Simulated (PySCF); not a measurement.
Isomers of C6H8O2Si.

All values: PBE0/pcSseg-1 (PySCF) at GFN2-xTB geometries, gas phase, one conformer each.

Problem. Rank by the lowest IAO charge on any atom, highest value first.
A. `[O:1]=[CH:2][CH2:3][C:4]1=[CH:5][SiH2:6][CH:7]=[CH:8][O:9]1` with O1–C2–C3–C4 -121°, C2–C3–C4–C5 103°
B. `[CH2:1]=[CH:2][C@H:3]1[CH2:4][C:5](=[O:6])[SiH2:7][C:8]1=[O:9]` with C1–C2–C3–C4 -27°, C2–C3–C4–C5 78°, C3–C4–C5–O6 -154°, C4–C5–Si7–C8 -9°, C5–Si7–C8–O9 171°
C. `[CH:1]#[C:2][CH2:3][C:4](=[O:5])[O:6][SiH2:7][CH:8]=[CH2:9]` with C2–C3–C4–O5 -99°, C3–C4–O6–Si7 -177°, C4–O6–Si7–C8 -66°, O6–Si7–C8–C9 -157°
D. `[CH3:1][O:2][C:3](=[O:4])[C:5]1=[CH:6][CH:7]=[CH:8][SiH2:9]1` with C1–O2–C3–O4 0°, O2–C3–C5–C6 180°
E. `[CH2:1]=[C:2]([C:3]#[C:4][SiH2:5][CH3:6])[C:7](=[O:8])[OH:9]` with C1–C2–C7–O8 0°, C2–C7–O9–H 180°
F. `[CH:1]#[C:2][C:3](=[O:4])[CH2:5][SiH2:6][O:7][CH:8]=[CH2:9]` with C2–C3–C5–Si6 -92°, C3–C5–Si6–O7 63°, C5–Si6–O7–C8 179°, Si6–O7–C8–C9 -2°

Solution. B (-0.378 e), D (-0.476 e), A (-0.514 e), C (-0.577 e), F (-0.596 e), E (-0.715 e).

Problem. Rank by the lowest Hirshfeld charge on any atom, highest value first.
A. `[CH3:1][C:2](=[O:3])[O:4][C:5]1=[CH:6][CH:7]=[CH:8][SiH2:9]1` with C1–C2–O4–C5 180°, C2–O4–C5–C6 180°
B. `[CH:1]#[C:2][CH2:3][C:4](=[O:5])[O:6][SiH2:7][CH:8]=[CH2:9]` with C2–C3–C4–O5 -99°, C3–C4–O6–Si7 -177°, C4–O6–Si7–C8 -66°, O6–Si7–C8–C9 -157°
C. `[CH2:1]=[CH:2][C@H:3]1[CH2:4][C:5](=[O:6])[SiH2:7][C:8]1=[O:9]` with C1–C2–C3–C4 -27°, C2–C3–C4–C5 78°, C3–C4–C5–O6 -154°, C4–C5–Si7–C8 -9°, C5–Si7–C8–O9 171°
D. `[CH3:1][O:2][C:3](=[O:4])[C:5]1=[CH:6][CH:7]=[CH:8][SiH2:9]1` with C1–O2–C3–O4 0°, O2–C3–C5–C6 180°

Solution. A (-0.201 e), C (-0.224 e), B (-0.249 e), D (-0.265 e).

Problem. Rank by HOMO energy, highest first.
A. `[CH3:1][SiH2:2][CH:3]1[C:4](=[O:5])[CH:6]=[CH:7][C:8]1=[O:9]` with C1–Si2–C3–C4 65°, Si2–C3–C4–O5 -76°, C3–C4–C6–C7 8°, C6–C7–C8–O9 173°, Si2–C3–C8–C7 -105°
B. `[CH:1]#[C:2][C:3](=[O:4])[CH2:5][SiH2:6][O:7][CH:8]=[CH2:9]` with C2–C3–C5–Si6 -92°, C3–C5–Si6–O7 63°, C5–Si6–O7–C8 179°, Si6–O7–C8–C9 -2°
C. `[O:1]=[CH:2][CH2:3][C:4]1=[CH:5][SiH2:6][CH:7]=[CH:8][O:9]1` with O1–C2–C3–C4 -121°, C2–C3–C4–C5 103°
D. `[CH2:1]=[CH:2][C@H:3]1[CH2:4][C:5](=[O:6])[SiH2:7][C:8]1=[O:9]` with C1–C2–C3–C4 -27°, C2–C3–C4–C5 78°, C3–C4–C5–O6 -154°, C4–C5–Si7–C8 -9°, C5–Si7–C8–O9 171°
E. `[CH3:1][C:2](=[O:3])[O:4][C:5]1=[CH:6][CH:7]=[CH:8][SiH2:9]1` with C1–C2–O4–C5 180°, C2–O4–C5–C6 180°
F. `[CH3:1][C:2](=[O:3])[C:4]1=[CH:5][SiH2:6][CH:7]=[CH:8][O:9]1` with C1–C2–C4–C5 180°

Solution. E (-6.28 eV), D (-6.58 eV), C (-6.96 eV), F (-7.09 eV), B (-7.26 eV), A (-7.44 eV).

All values together:

| SMILES | μ (D) | HOMO (eV) | LUMO (eV) | lowest IAO charge (e) | highest IAO charge (e) | lowest Hirshfeld charge (e) | highest Hirshfeld charge (e) |
| --- | --- | --- | --- | --- | --- | --- | --- |
| C[SiH2]C1C(=O)C=CC1=O | 1.60 | -7.44 | -2.72 | -0.717 (C) | +0.795 (Si) | -0.232 (O) | +0.363 (Si) |
| C=C[C@H]1CC(=O)[SiH2]C1=O | 1.01 | -6.58 | -2.01 | -0.378 (O) | +0.597 (Si) | -0.224 (O) | +0.322 (Si) |
| CC(=O)OC1=CC=C[SiH2]1 | 2.34 | -6.28 | -1.35 | -0.470 (C) | +0.753 (Si) | -0.201 (O) | +0.294 (Si) |
| C=C(C#C[SiH2]C)C(=O)O | 1.40 | -7.37 | -1.98 | -0.715 (C) | +0.793 (Si) | -0.268 (O) | +0.367 (Si) |
| CC(=O)C1=C[SiH2]C=CO1 | 2.93 | -7.09 | -1.82 | -0.512 (C) | +0.773 (Si) | -0.222 (O) | +0.332 (Si) |
| COC(=O)C1=CC=C[SiH2]1 | 1.98 | -7.06 | -2.27 | -0.476 (O) | +0.754 (Si) | -0.265 (O) | +0.329 (Si) |
| C#CCC(=O)O[SiH2]C=C | 1.78 | -7.82 | -0.63 | -0.577 (O) | +0.990 (Si) | -0.249 (O) | +0.407 (Si) |
| O=CCC1=C[SiH2]C=CO1 | 2.65 | -6.96 | -0.99 | -0.514 (C) | +0.774 (Si) | -0.222 (O) | +0.326 (Si) |
| C#CC(=O)C[SiH2]OC=C | 3.19 | -7.26 | -1.71 | -0.596 (C) | +1.023 (Si) | -0.230 (O) | +0.420 (Si) |

Conformers: `[CH3:1][SiH2:2][CH:3]1[C:4](=[O:5])[CH:6]=[CH:7][C:8]1=[O:9]` with C1–Si2–C3–C4 65°, Si2–C3–C4–O5 -76°, C3–C4–C6–C7 8°, C6–C7–C8–O9 173°, Si2–C3–C8–C7 -105°; `[CH2:1]=[CH:2][C@H:3]1[CH2:4][C:5](=[O:6])[SiH2:7][C:8]1=[O:9]` with C1–C2–C3–C4 -27°, C2–C3–C4–C5 78°, C3–C4–C5–O6 -154°, C4–C5–Si7–C8 -9°, C5–Si7–C8–O9 171°; `[CH3:1][C:2](=[O:3])[O:4][C:5]1=[CH:6][CH:7]=[CH:8][SiH2:9]1` with C1–C2–O4–C5 180°, C2–O4–C5–C6 180°; `[CH2:1]=[C:2]([C:3]#[C:4][SiH2:5][CH3:6])[C:7](=[O:8])[OH:9]` with C1–C2–C7–O8 0°, C2–C7–O9–H 180°; `[CH3:1][C:2](=[O:3])[C:4]1=[CH:5][SiH2:6][CH:7]=[CH:8][O:9]1` with C1–C2–C4–C5 180°; `[CH3:1][O:2][C:3](=[O:4])[C:5]1=[CH:6][CH:7]=[CH:8][SiH2:9]1` with C1–O2–C3–O4 0°, O2–C3–C5–C6 180°; `[CH:1]#[C:2][CH2:3][C:4](=[O:5])[O:6][SiH2:7][CH:8]=[CH2:9]` with C2–C3–C4–O5 -99°, C3–C4–O6–Si7 -177°, C4–O6–Si7–C8 -66°, O6–Si7–C8–C9 -157°; `[O:1]=[CH:2][CH2:3][C:4]1=[CH:5][SiH2:6][CH:7]=[CH:8][O:9]1` with O1–C2–C3–C4 -121°, C2–C3–C4–C5 103°; `[CH:1]#[C:2][C:3](=[O:4])[CH2:5][SiH2:6][O:7][CH:8]=[CH2:9]` with C2–C3–C5–Si6 -92°, C3–C5–Si6–O7 63°, C5–Si6–O7–C8 179°, Si6–O7–C8–C9 -2°.

Timing: 9 timed runs behind this (PBE0/pcSseg-1 NMR shielding; inputs of 17 atoms) took 27 s to 2.6 min of wall time each (median 61 s), on one thread of various AMD EPYC, Arm Neoverse and Intel Xeon processors (where recorded). Some hosts were shared with other jobs.
